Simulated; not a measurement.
`NC(O)(F)[SiH2]O`, relaxed with RKS PBE-D4/def2-SVP from a rough embedded geometry. The force threshold is 0.03 eV/Å; the program also tests the step.

Charge 0, multiplicity 1.

Start:

```xyz
12

N    -0.404    1.663    0.584
C     0.324    0.545    0.034
O     0.935    0.979   -1.191
F     1.359    0.196    0.870
Si   -0.790   -1.019   -0.015
O     0.028   -2.411   -0.434
H    -0.914    2.062   -0.156
H     0.392    2.339    0.761
H     1.760    0.497   -1.131
H    -1.935   -0.817   -0.924
H    -1.379   -1.271    1.358
H     0.625   -2.763    0.244
```

| step | energy (eV) | largest force (eV/Å) | largest move (Å) |
| --- | --- | --- | --- |
| 1 | -17290.2498 | 3.205 | 0.000 |
| 2 | -17290.5098 | 0.890 | 0.168 |
| 3 | -17290.5840 | 0.927 | 0.199 |
| 4 | -17290.6226 | 1.103 | 0.177 |
| 5 | -17290.6740 | 0.329 | 0.093 |
| 6 | -17290.6989 | 0.132 | 0.084 |
| 7 | -17290.7097 | 0.359 | 0.147 |
| 8 | -17290.7137 | 0.077 | 0.043 |
| 9 | -17290.7142 | 0.037 | 0.010 |
| 10 | -17290.7144 | 0.017 | 0.008 |

End:

```xyz
12

N    -0.347    1.804    0.517
C     0.336    0.597    0.206
O     1.118    0.706   -0.949
F     1.209    0.323    1.294
Si   -0.789   -0.961    0.071
O     0.211   -2.087   -0.715
H    -1.006    2.033   -0.237
H     0.336    2.576    0.569
H     1.366   -0.209   -1.210
H    -1.948   -0.705   -0.848
H    -1.244   -1.456    1.413
H     0.758   -2.620   -0.112
```

It took 32 s on 4 threads of an Intel Xeon on a shared host, with 0.2 GiB of host memory at the peak.
